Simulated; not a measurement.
Values are calculated unless marked as measured or tabulated.
Species: Cs IV. Configuration: [Kr] 4d10 5s1 5p4 5d1 (not the ground configuration). Code: a radial shooting solver on a logarithmic mesh with Libxc functionals. Model: Dirac Kohn-Sham, BP86, spin-unpolarised, spherical densities, finite nucleus; open shells fill j = l - 1/2 first; Fermi nuclear charge, rms radius 4.8041 fm.

X-ray form factor f0, the Fourier transform of the density (f0(0) = 52):

| sin(theta)/lambda (1/angstrom) | f0 (electrons) |
|---|---|
| 0.05 | 51.269 |
| 0.1 | 49.292 |
| 0.15 | 46.564 |
| 0.2 | 43.589 |
| 0.25 | 40.694 |
| 0.3 | 38.022 |
| 0.4 | 33.370 |
| 0.5 | 29.430 |
| 0.6 | 26.069 |
| 0.8 | 21.057 |
| 1 | 17.897 |
| 1.25 | 15.179 |
| 1.5 | 12.837 |
| 2 | 8.886 |

Time and hardware: the run behind this took 0.21 s on one thread (processor not recorded).
